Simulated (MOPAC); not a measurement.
MOPAC input (PM6):

```
PM6 FORCE THERMO(298,298) PRECISE LET CHARGE=1 GEO-OK AUX(PRECISION=9) THREADS=1
BO

B     0.00000000 1    0.00000000 1   -0.70607478 1
O     0.00000000 1    0.00000000 1    0.43181949 1
```

From the last part of the output:

```
     O    2  13.627535  13.627526

          HEAT OF FORMATION =     224.575630 KCALS/MOLE

          ZERO POINT ENERGY       2.707 KCAL/MOL

           NORMAL COORDINATE ANALYSIS (Total motion = 1 Angstrom)

   Root No.       1

                 1 Sig

                1893.5

           1    0.5968
           2   -0.0000
           3   -0.0000
           4   -0.4032
           5    0.0000
           6    0.0000

           MASS-WEIGHTED COORDINATE ANALYSIS (NORMAL COORDINATES)

   Root No.       1

                 1 Sig

                1893.5

           1    0.7725
           2   -0.0000
           3   -0.0000
           4   -0.6350
           5    0.0000
           6    0.0000

          DESCRIPTION OF VIBRATIONS

 VIBRATION          1    1Sig        ATOM PAIR     ENERGY CONTRIBUTION    RADIAL
 FREQUENCY          1893.49         B 1 -- O 2        +100.0% (100.0%)    100.0%
 TRANSITION DIPOLE   5.4484
 TRAVEL (Ang.)       0.0743
 REDUCED MASS        6.4512
 EFFECTIVE MASS     12.7804
 FORCE CONSTANT     13.6275

      SYMMETRY NUMBER FOR POINT-GROUP C*v =  1

          SYSTEM IS A GROUND STATE

 BO

          MOLECULE IS LINEAR

          THERE ARE  1 GENUINE VIBRATIONS IN THIS SYSTEM
          THIS THERMODYNAMICS CALCULATION IS LIMITED TO
          MOLECULES WHICH HAVE NO INTERNAL ROTATIONS

                    CALCULATED THERMODYNAMIC PROPERTIES
                                          *
   TEMP. (K)   PARTITION FUNCTION   H.O.F.    ENTHALPY  HEAT CAPACITY ENTROPY
                                   KCAL/MOL   CAL/MOLE    CAL/K/MOL  CAL/K/MOL

 298.00  VIB.     0.1000D+01                     0.5797     0.0178     0.0022
         ROT.     0.1026D+03                   592.1869     1.9872    11.1902
         INT.     0.1026D+03                   592.7666     2.0050    11.1924
         TRA.     0.1342D+27                  1480.4672     4.9680    35.7918
         TOT.                      224.576    2073.2338     6.9730    46.9841

   *: NOTE: HEATS OF FORMATION ARE RELATIVE TO THE
            ELEMENTS IN THEIR STANDARD STATE AT 298K
              (=  Standard Enthalpy of Formation).

            Hvib:  Zero-point energy is not included.
                   frequencies of less than zero cm-1 are not included.
            Hrot = (3/2)RT
            Htra = (3/2)RT + pV = (5/2)RT

            Heat capacity is Cp, not Cv

          For more information, see: HTTP://OpenMOPAC.net/Manual/thermochemistry.html

           FORCE CONSTANT IN CARTESIAN COORDINATES (Millidynes/A)

    ATOM   CHEMICAL       X               Y               Z
   NUMBER   SYMBOL  FORCE CONSTANT  FORCE CONSTANT  FORCE CONSTANT

      1       B       13.627535        0.000459        0.000459
      2       O       13.627535        0.000459        0.000459

 **********************
 *                    *
 * JOB ENDED NORMALLY *
 *                    *
 **********************

 == MOPAC DONE ==
```

The dipole moment of an ion depends on the origin.
